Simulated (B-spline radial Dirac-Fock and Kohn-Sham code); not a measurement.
**Core-level shifts of californium with charge state**

Method: Dirac-Fock (average of configuration) total-energy differences with a finite nucleus, the Breit interaction including its frequency dependence, and self-energy and vacuum-polarisation corrections. Computed with a B-spline atomic structure program. Each ion is free and in its tabulated ground configuration. Electron correlation is not included.

Reference: Cf¹⁵⁺, [Xe] 4f14 5d10 5f3 6s2, with L2 (2p1/2) 25410.8 eV, L3 (2p3/2) 20208.9 eV, N1 (4s) 2121.1 eV, N6 (4f5/2) 837.3 eV, O2 (5p1/2) 630.8 eV, Kα1 (K-L3) 115029.8 eV, Kβ1 (K-M3) 129809.1 eV, Lℓ (L3-M1) 13136.5 eV. Shifts from it, in eV (a dash: the subshell is empty, belongs to an open shell averaged over j, or its hole state is left out as unreliable):

```
  ion           configuration  L2 (2p1/2)  L3 (2p3/2)  N1 (4s)  N6 (4f5/2)  O2 (5p1/2)    Kα1    Kβ1     Lℓ
Cf¹⁶⁺  [Xe] 4f14 5d10 5f2 6s2       +30.8       +31.0    +30.6       +30.3       +28.2  -0.54  -0.87  -0.41
Cf¹⁷⁺  [Xe] 4f14 5d10 5f1 6s2       +62.7       +63.0    +62.1       +61.5       +57.0  -1.11  -1.78  -0.83
Cf¹⁸⁺      [Xe] 4f14 5d10 6s2       +95.5       +95.9    +94.5       +93.6       +86.5  -1.72  -2.72  -1.25
Cf¹⁹⁺      [Xe] 4f14 5d10 6s1      +123.5      +123.8   +120.7      +120.2      +111.6  -1.09  -1.51  -0.44
Cf²⁰⁺          [Xe] 4f14 5d10      +152.0      +152.1   +147.7      +147.3      +137.0   0.00  +0.19  +0.20
Cf²¹⁺           [Xe] 4f14 5d9      +192.3      +192.4   +185.1      +184.4      +169.2  +0.06  +1.63  +1.45
Cf²²⁺           [Xe] 4f14 5d8      +233.5      +233.4   +223.0      +222.0      +201.7  +0.14  +3.18  +2.77
Cf²³⁺           [Xe] 4f14 5d7      +275.4      +275.2   +261.5      +260.3      +234.6  +0.23  +4.83  +4.17
```

Over this range L2 (2p1/2) moves by +275.4 eV and Kα1 by +0.2 eV: a line is a difference of two levels that shift in the same direction.
